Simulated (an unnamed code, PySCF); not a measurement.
Species: fluoride with 2 H2O, sum formula H$_{4}$O$_{2}$F, charge -1, multiplicity 1. It need not be the lowest isomer of its formula. 
Coordinates optimised at B3LYP-D3(BJ)/def2-TZVP (unnamed code):
SMILES: O.O.[F-]
```xyz
7

F     -1.0559    -0.7653    -0.0692
O      0.7590     0.1506    -1.5713
H      0.7605     1.0220    -1.1628
H      0.0138    -0.3074    -1.0454
O      0.2414     0.5745     1.6369
H      1.1026     0.3285     1.2850
H     -0.3767     0.0443     1.0216
```
Charge -1, spin multiplicity 1.

Total electronic energies in hartree. Correlated levels leave the core frozen unless marked. No spin-orbit coupling. Non-relativistic unless marked X2C. Basis-set limits of correlation are two-point, X^-3; Hartree-Fock from the larger set. [CCSD(T)-MP2]/basis is that difference in the basis named.

```json
[
 {"level": "BLYP-D4/def2-TZVPD", "program": "unnamed code + dftd4", "energy (Eh)": "(withheld)"},
 {"level": "PBE0/def2-SVP", "program": "unnamed code", "energy (Eh)": "(withheld)"},
 {"level": "PBE0-D4/def2-TZVP", "program": "unnamed code + dftd4", "energy (Eh)": "-252.62562"},
 {"level": "PBE0/def2-TZVP", "program": "unnamed code", "energy (Eh)": "-252.62383"},
 {"level": "TPSSh-D4/def2-TZVPD", "program": "PySCF + dftd4", "energy (Eh)": "(withheld)"},
 {"level": "SCS-MP2/STO-3G", "program": "unnamed code", "energy (Eh)": "-247.83804"},
 {"level": "CCSD(T)/6-31G*", "program": "unnamed code", "energy (Eh)": "-252.06889"},
 {"level": "X2C-CCSD(T)/cc-pVTZ-DK", "program": "unnamed code", "energy (Eh)": "-252.65665"},
 {"level": "RI-MP2/CBS(aug-cc-pVTZ,aug-cc-pVQZ)+[CCSD(T)-MP2]/aug-cc-pVTZ", "program": "unnamed code", "energy (Eh)": "-252.6279"}
]
```

Question: What belongs in the gaps?

Answer: 
- BLYP-D4/def2-TZVPD, energy (Eh): -252.87422
- PBE0/def2-SVP, energy (Eh): -252.27941
- TPSSh-D4/def2-TZVPD, energy (Eh): -252.88490
